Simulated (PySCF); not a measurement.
PySCF was given this input:
```python
from pyscf import gto, scf, dft, solvent

mol = gto.M(
    atom='''
B    -0.00012924    0.00017465   -0.01065182
Cl    0.02666439    1.72290836    0.02897049
Cl    1.47887022   -0.88426276   -0.03139692
Cl   -1.50549659   -0.83869697    0.00555932
''',
    basis='def2-svp',
    verbose=4,
)

mf = dft.RKS(mol)
mf.xc = 'm062x'
mf = mf.PCM()
mf.with_solvent.method = 'C-PCM'
mf.with_solvent.eps = 2.3741
mf.kernel()
```

**Question.** What total energy does M062X/def2-SVP, C-PCM(toluene) in PySCF give?

**Answer.** -1405.0807 Eh

**Question.** Estimate the HOMO energy that M062X/def2-SVP, C-PCM(toluene) returns for this input.

**Answer.** -10.27 eV
